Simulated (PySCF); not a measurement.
A series of derivatives of CC[Si](C)(O)[SiH2]N

Parent skeleton `[CH3:1][CH2:2][Si:3]([CH3:4])([OH:5])[SiH2:6][NH2:7]`; one hydrogen on atom 2 is replaced by X. Hydrogens on one atom are averaged.

- NMR shieldings at PBE0/pcSseg-1/GIAO
- GFN2-xTB structure
- program: PySCF 2.14
- non-relativistic Hamiltonian, no solvent model, single conformer, one averaged value for each set of equivalent atoms

Referencing at the same level of theory: TMS for 13C (σref 186.93) and 29Si (σref 349.16) and 1H (σref 31.72); H2O for 17O (σref 336.08); NH3 for 15N (σref 267.73).

**Question.** Order these by the shift of H(C1), most shielded first.
A. X = OSiH3
B. X = N=CH2
C. X = CH2OH

**Answer.** C (0.90 ppm), B (1.39 ppm), A (1.63 ppm).

**Question.** Order these by the shift of Si3, most shielded first.
A. X = N=CH2
B. X = vinyl
C. X = CH3

**Answer.** B (4.7 ppm), A (8.3 ppm), C (16.4 ppm).

**Question.** Order these by the shift of C4, most shielded first.
A. X = vinyl
B. X = CH3
C. X = CH2OH

**Answer.** B (-2.3 ppm), C (-0.1 ppm), A (4.5 ppm).

Experimental scales use liquid or dissolved standards, which lie at an offset from isolated H2O (liquid H2O: subtract about 36 ppm) and NH3 (liquid NH3: subtract about 20 ppm).

Time and hardware: 5 timed runs behind this (PBE0/pcSseg-1 NMR shielding; inputs of 23 to 24 atoms) took 96 s to 2.5 min of wall time each (median 1.9 min), on one thread of Arm Neoverse N1. The hosts were shared with other jobs.
